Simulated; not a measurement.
Reactions of CH$_{6}$NP, SMILES `CNP`.

Computed with an electronic-structure code on PBE0-D4/def2-TZVP structures; ΔE is electronic, products minus reactants. CBS: MP2 limit from def2 TZ/QZ plus the TZ coupled-cluster correction, frozen cores. This one scheme is used for every species. DFT in def2-TZVPP. B3LYP here is the variant with VWN-RPA as its local correlation; programs differ in this. For As, Ga, Ge outer-core shells are correlated without core-valence functions, which leaves a few kJ/mol of doubt a bond. Scalar relativity is left out up to krypton. One conformer a species, not always the lowest.

```tsv
reaction	CCSD(T)/CBS(def2) (kcal/mol)
`CNP` + `F[SiH2][GeH]([F])[Cl]` → `F[SiH2]P` + `C[NH][GeH]([F])[Cl]`	?
`CNP` + `CC(C)[SiH3]` → `[SiH3]P` + `CNC(C)C`	-1.0
`CNP` + `NCS` → `NCSP` + CH₃NH₂	-12.0
`CNP` + `[GaH3]` → `[PH2][GaH2]` + CH₃NH₂	?
`CNP` + `O[AsH2]` → `PO[AsH2]` + CH₃NH₂	-1.9
`CNP` + `C[SiH2]O` → `C[SiH2]OP` + CH₃NH₂	-3.0
```

Problem. Fill in the missing values. (Best estimate.)

Solution. The program gave: `CNP` + `F[SiH2][GeH]([F])[Cl]` → `F[SiH2]P` + `C[NH][GeH]([F])[Cl]`: -16.6 kcal/mol; `CNP` + `[GaH3]` → `[PH2][GaH2]` + CH₃NH₂: -18.9 kcal/mol.

Largest T1 diagnostic: 0.014, for `[PH2][GaH2]`.

Wall times of runs on species here: PBE0-D4/def2-TZVP vibrational analysis (14 runs), 14 s to 3.5 min each. They ran on 2 to 4 threads of various AMD EPYC, Arm Neoverse and Intel Xeon processors (where recorded), plus one NVIDIA H100 GPU for one of the runs. Some shared hosts and GPUs; development build.
